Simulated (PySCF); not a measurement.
Predicted microwave data (PBE0-D3(BJ)/def2-SVP geometry optimisation, gas phase (PySCF 2.14.0)) for one isomer of C7H9FO:

* Rotational constants: A = 3095, B = 1106, C = 1037 MHz
* Dipole components: |μa| = 1.50 D, |μb| = 1.40 D, |μc| = 0.47 D
* Inertial defect: -132.75 u·Å²
* κ: -0.93

Task: Which structure is it? (One computed conformer of each.)
A. `[CH2:1]=[C:2]1[C:3](=[CH2:4])[C@@H:5]([O:6][CH3:7])[C@@H:8]1[F:9]` with C3–C5–O6–C7 -178°, C1–C2–C3–C4 32°, C2–C3–C5–O6 -138°, C3–C5–C8–F9 137°, C1–C2–C8–C5 157°
B. `[CH2:1]=[CH:2][C@H:3]1[CH2:4][CH2:5][C:6]([F:7])=[CH:8][O:9]1` with C1–C2–C3–C4 105°, C2–C3–C4–C5 63°, C3–C4–C5–C6 43°, C4–C5–C6–F7 165°, C6–C8–O9–C3 -13°
C. `O=C1C[C@@H]2CC[C@H]1[C@H]2F`
D. `[O:1]=[CH:2][C@@:3]12[CH2:4][CH2:5][C@@H:6]1[CH2:7][C@H:8]2[F:9]` with O1–C2–C3–C4 -7°

Result: B. It is C=C[C@H]1CCC(F)=CO1, a near-prolate asymmetric top, point group C1. The candidates at the same level (rigid rotor, commonest isotopes):

| SMILES | A (MHz) | B (MHz) | C (MHz) | μa (D) | μb (D) | μc (D) | Δ (u·Å²) | point group | rotor |
| --- | --- | --- | --- | --- | --- | --- | --- | --- | --- |
| C=C1C(=C)[C@@H](OC)[C@@H]1F | 2228 | 1445 | 910.2 | 0.22 | 0.43 | 0.04 | -21.23 | C1 | asymmetric top |
| O=C[C@@]12CC[C@@H]1C[C@H]2F | 2042 | 1812 | 1154 | 2.13 | 2.27 | 0.01 | -88.44 | C1 | asymmetric top |
| O=C1C[C@@H]2CC[C@H]1[C@H]2F | 2832 | 1476 | 1431 | 1.28 | 1.47 | 0.39 | -167.67 | C1 | near-prolate asymmetric top |
| C=C[C@H]1CCC(F)=CO1 | 3095 | 1106 | 1037 | 1.50 | 1.40 | 0.47 | -132.75 | C1 | near-prolate asymmetric top |

`O=C[C@@]12CC[C@@H]1C[C@H]2F` has B 64 % too high; `O=C1C[C@@H]2CC[C@H]1[C@H]2F` has C 38 % too high; `C=C1C(=C)[C@@H](OC)[C@@H]1F` has B 31 % too high. No structure here is proved a minimum.

Cost: 4 timed runs behind this (PBE0-D3(BJ)/def2-SVP geometry optimisation; inputs of 18 atoms) took 72 s to 3.8 min of wall time each, on one thread (processor not recorded).
